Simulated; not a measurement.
Species: the rutherfordium ion Rf2+. Configuration: [Rn] 5f14 6d1.5 7s0.5 (fractional occupations, a model configuration). All-electron calculation, scalar-relativistic Kohn-Sham, BLYP, spin-unpolarised, spherical densities, finite nucleus; Fermi nuclear charge, rms radius 5.95 fm (estimated from 0.836 A^(1/3) + 0.57 fm). Program: a radial shooting solver on a logarithmic mesh with Libxc functionals.

Local quantities along the radius. ELF = 1/(1 + alpha^2) is the electron localisation function; alpha = (tau - tau_W)/tau_unif compares the Pauli kinetic energy density with that of the uniform gas. tau is taken from the large components.

r (bohr),ELF,alpha
0.001229,1.000,0.02214
0.001679,0.999,0.02889
0.002293,0.998,0.04013
0.003133,0.996,0.06040
0.004314,0.990,0.1022
0.005894,0.964,0.1933
0.008052,0.855,0.4121
0.011,0.557,0.8916
0.01503,0.339,1.395
0.02053,0.449,1.107
0.02805,0.700,0.6545
0.03832,0.725,0.6154
0.05235,0.448,1.110
0.07152,0.401,1.222
0.09771,0.681,0.6838
0.1335,0.536,0.9297
0.1838,0.369,1.307
0.2511,0.700,0.6549
0.3431,0.493,1.013
0.4687,0.367,1.312
0.6403,0.642,0.7471
0.8748,0.490,1.021
1.195,0.491,1.018
1.633,0.471,1.061
2.23,0.211,1.932
3.047,0.087,3.240
4.163,0.043,4.739
5.687,0.004,15.57
7.77,0.000,150.8

On this mesh the ELF has minima near r = 0.015, 0.061, 0.16, 0.40, 1.0 bohr, which separate the shells, and maxima near 0.033 (0.75), 0.098 (0.68), 0.25 (0.70), 0.64 (0.64), 1.4 (0.51).

Self-consistent cycle (total energy in hartree, residual of the potential): 1: -38437.57605, 3e+01; 2: -38460.56648, 1e+01; 3: -38462.41559, 2e+00; 4: -38461.32797, 9e-01; 5: -38461.49379, 2e-01; 6: -38461.51380, 4e-02; 7: -38461.51558, 2e-02; 8: -38461.51566, 2e-03; 9: -38461.51567, 3e-04; 10: -38461.51567, 8e-05; 11: -38461.51567, 8e-06; 12: -38461.51567, 3e-07; 13: -38461.51567, 2e-07; 14: -38461.51567, 8e-09.

The calculation behind this took 0.21 s (wall time) on one thread of Arm Neoverse V1. The host was shared with other jobs.
